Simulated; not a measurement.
Reaction (formal exchange of groups at the Si–C bond): `C=C[SiH2]BF` + `CCCCS` → `FB[SiH2]S` + `C=CCCCC`

Calculated with an electronic-structure code (gas phase, PBE0-D4/def2-TZVP geometries, no zero-point term in ΔE). CBS: MP2 limit from def2 TZ/QZ plus the TZ coupled-cluster correction, frozen cores. Functionals use def2-TZVPP. Each species was taken in one conformer, which may not be the lowest.

```
        level  ΔE (kJ/mol)
    r2SCAN-D4        -78.8
      ωB97M-V        -75.2
       r2SCAN        -77.8
HF/def2-TZVPP        -71.8
```

Problem. What does CCSD(T)/CBS give? (Best estimate.)

Solution. The calculation gave: -74.7 kJ/mol. The listed levels differ from it by -4.1, -0.5, -3.1, 2.9 kJ/mol.

Largest T1 diagnostic among the species: 0.014.

The D4 term adds −4.0 kJ/mol with B3LYP and −2.5 kJ/mol with PBE0; it sums over pairs of atoms, weighted by their polarisabilities, and B3LYP, whose exchange is more repulsive, gets the larger term.

CCSD(T)/CBS has its own doubt, a few kJ/mol and more with outer-core shells, so smaller differences from it don't rank the levels.

B3LYP here is the variant with VWN-RPA as its local correlation; programs differ in this.

Wall-clock times of runs on species here: PBE0-D4/def2-TZVP vibrational analysis (3 runs), 1.9 to 4.7 min each. They ran on 2 to 4 threads of Arm Neoverse V1. Shared hosts; development build.
